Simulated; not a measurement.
Candidate structures and what became of them. C2H7OSi, drawn as C[SiH](C)[O]. Multiplicity 2 throughout.

Start A:

```xyz
11

C     -0.5930    -1.0365     0.8294
Si     0.6008     0.5099     0.6208
C      0.1919     0.6151    -1.3091
O      2.0644     0.1972     0.9056
H     -0.2866    -1.8693     0.2153
H     -0.6186    -1.3130     1.8728
H     -1.5601    -0.6689     0.5187
H     -0.0917     1.6470     1.2318
H      0.7368     1.4327    -1.7571
H     -0.8703     0.8092    -1.3375
H      0.4265    -0.3234    -1.7907
```
Charge 0, spin multiplicity 2.

The numbers are results of B3LYP (VWN5)/def2-TZVP, unrestricted as run, not measurements.

|  | start | first stationary point | final structure | point group; torsions C1-Si2-C3-H9, H5-C1-Si2-C3 (°) | ΔE (kcal/mol) |
|---|---|---|---|---|---|
| A | torsions set: C1-Si2-C3-H9 = 180 deg, H5-C1-Si2-C3 = 60 deg | minimum | same bonds | C1; -180, 55 | 0.0 |
| B | flat 2D drawing taken as the geometry | very flat minimum | complex of CH4OSi + CH3 (closest contact O···H 2.4 Å) | Cs | 26.3 |
| C | reference geometry (rough xTB geometry) | minimum | same bonds | C1; -58, -66 | 0.0 |
| D | torsions set: C1-Si2-C3-H9 = 60 deg, H5-C1-Si2-C3 = 180 deg | minimum | same bonds | C1; 61, 175 | 0.0 |
| E | torsions set: C1-Si2-C3-H9 = 90 deg, H5-C1-Si2-C3 = 0 deg | minimum | same bonds | C1; 61, -66 | 0.0 |

ΔE is the electronic energy of the final structure above the lowest one found. Bonds are judged by distance (1.2 times the sum of covalent radii, 1.32 for bridging hydrogen, 1.5 where pieces are held stiffly; atoms across a flat four-ring of two O, N, S or halogen bridges, and doubly bridged s-block atoms, are not joined). A few starts can't show that the lowest structure is among them.
B: The run left the plane of its flat start without a push: numerical noise or an electronic solution of lower symmetry broke it.
B: Which piece holds the spin is not read from the run.
B: Distances between the pieces and their soft modes are only loosely converged.
